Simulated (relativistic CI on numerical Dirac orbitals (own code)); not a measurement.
Rg XXVII: q coefficients and field-shift factors

These numbers are calculated, not measured: Dirac-Coulomb-Breit CI, separate exchange-only KLI orbitals for each configuration, derivatives by finite differences, unscaled Slater integrals, QED left out (own radial code, finite nucleus).

Configuration list (outside the closed core [Xe] 4f14 5d10): 5f⁵6s², 5f³6s²6p7s, 5f³6s²7s², 5f⁵7s². The list is cut by size and lacks configurations that can hold low levels.

With x = (α/α₀)² − 1 an excitation energy changes as ω = ω₀ + qx; K = 2q/ω₀ is the relative enhancement. Terms are leading LS components, so labels can repeat. The field-shift factor is F = δν/δ⟨r²⟩ for the transition from the lowest level.

Lowest level 5f⁵6s² ⁴G°5/2.

```
         Level  ω₀ (cm⁻¹)  q (cm⁻¹)     K  F (GHz/fm²)
 5f⁵6s² ⁶H°7/2    41514.5     47440  2.29         39.7
 5f⁵6s² ⁶H°5/2    47499.6     45010   1.9         38.9
 5f⁵6s² ⁶F°3/2    50669.0     45540   1.8         39.7
 5f⁵6s² ⁶F°1/2    56709.0     49310  1.74         43.3
 5f⁵6s² ⁶H°9/2    61779.4     55070  1.78         48.2
5f⁵6s² ²L°15/2    64551.7     43060  1.33         40.3
5f⁵6s² ⁴I°11/2    69159.6     50880  1.47         46.4
5f⁵6s² ⁴I°13/2    72566.0     49190  1.36         45.8
 5f⁵6s² ⁶F°7/2    72738.7     59390  1.63         52.8
 5f⁵6s² ⁶F°9/2    83702.7     58100  1.39         53.6
 5f⁵6s² ⁶F°5/2    91666.0     58400  1.27         54.9
5f⁵6s² ⁴G°11/2    95449.7     61250  1.28         57.6
 5f⁵6s² ⁴I°9/2   102309.6     83410  1.63         74.1
 5f⁵6s² ⁶F°5/2   102875.5     88090  1.71         77.5
 5f⁵6s² ⁴P°3/2   103268.6     52690  1.02         52.6
 5f⁵6s² ⁴F°3/2   107281.7     89610  1.67         79.2
5f⁵6s² ⁴M°15/2   107565.1     92500  1.72         81.5
5f⁵6s² ⁶H°11/2   108008.7     90500  1.68           80
5f⁵6s² ⁶H°13/2   110657.9     94410  1.71         83.3
 5f⁵6s² ²P°1/2   111648.6     85270  1.53         76.8
 5f⁵6s² ⁴H°7/2   113977.3     79170  1.39         72.9
5f⁵6s² ⁴M°17/2   116220.8     89500  1.54         80.8
 5f⁵6s² ⁴G°7/2   119670.5     91980  1.54         82.8
```

At this charge energies of transitions that change n are usually good to better than 1 %, and those within a shell (Δn = 0) to a few per cent. Terms inside the open d or f shell come out 10 to 20 % too wide with unscaled integrals.
